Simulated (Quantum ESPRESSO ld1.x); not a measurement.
Sb5+, configuration [Kr] 4d10.

Calculated with ld1.x of Quantum ESPRESSO 7.5: non-relativistic Kohn-Sham, LDA (Slater exchange, VWN5 correlation), spin-polarised, spherical densities, point nucleus; relativity is left out, which matters for an element this heavy.

Energy parts (hartree):
| part | energy |
|---|---|
| total | -6304.9935 |
| kinetic | 6301.6012 |
| electron-nucleus | -14892.4459 |
| Hartree | 2444.8673 |
| exchange-correlation | -159.0160 |

Orbitals (lengths in bohr, moments of r in powers of bohr):
\begin{tabular}{lrrrr}
orbital & occ. & eigenvalue (hartree) & <r^2> & <1/r> \\ \hline
1s & 2 & -1072.94 & 0.001191 & 50.43 \\
2s & 2 & -161.265 & 0.01947 & 11.54 \\
2p & 6 & -151.310 & 0.01464 & 11.56 \\
3s & 2 & -33.1849 & 0.1355 & 4.175 \\
3p & 6 & -29.0433 & 0.1301 & 4.101 \\
3d & 10 & -21.3269 & 0.1107 & 3.966 \\
4s & 2 & -7.11320 & 0.7586 & 1.683 \\
4p & 6 & -5.70636 & 0.8460 & 1.579 \\
4d & 10 & -3.33618 & 1.160 & 1.328 \\
5s & 0 & -2.17247 & 4.140 & 0.6779 \\
5p & 0 & -1.79457 & 5.053 & 0.6123 \\
\end{tabular}

The highest occupied level is 4d at -90.782 eV. The density falls to 0.001 e/bohr^3 at r = 2.59 bohr. Summed over all electrons, <r^2> = 20.48 bohr^2, which gives a Langevin (diamagnetic) susceptibility term of -16.2 x 10^-6 cm^3/mol.

The calculation behind this took 0.64 s of wall time on one thread (processor not recorded).
